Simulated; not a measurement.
Input file:

```yaml
crystal:
  periodic: [false, false, false]
  atoms:
    - { symbol: B, position_ang: [0.0, 0.0, 0.0] }
    - { symbol: F, position_ang: [0.0, 0.0, 1.67] }
    - { symbol: "N", position_ang: [1.3423, 0.0, -0.775] }
    - { symbol: H, position_ang: [1.8089, -0.9179, -1.0268] }
    - { symbol: H, position_ang: [1.7937, 0.9179, -1.0532] }
    - { symbol: C, position_ang: [-1.3856, 0.0, -0.8] }
    - { symbol: H, position_ang: [-1.9458, -0.9305, -0.5708] }
    - { symbol: H, position_ang: [-1.9898, 0.8797, -0.4946] }
    - { symbol: H, position_ang: [-1.1839, 0.0508, -1.8903] }
    - { symbol: H, position_ang: [0.0668, 1.4124, 0.4698] }
    - { symbol: H, position_ang: [0.0526, 1.1131, 1.3144] }
basis:
  gaussian: { orbitals: def2-SVP }
hamiltonian:
  xc: hf
relax:
  f_tol: 0.15
  max_steps: 25
  restrain:
    - { distance: [0, 9], at: 1.19, k: 30.0 }
    - { distance: [10, 1], at: 0.92, k: 30.0 }
    - { distance: [0, 1], at: 2.52, k: 30.0 }
    - { distance: [10, 9], at: 1.86, k: 30.0 }
output:
  orbitals: {}
```

Launched with:

```bash
$ dft run input.yaml --threads 1 --pin off --max-ram 2048MiB --backend cpu --events-out ev --progress --plain --runs-dir out
```

Hardware: 1 thread of Arm Neoverse V2, with other jobs on the host.

Roughly how long does this run take, and how much memory?

37 s, with a peak of 0.15 GiB, for 20 ionic steps.
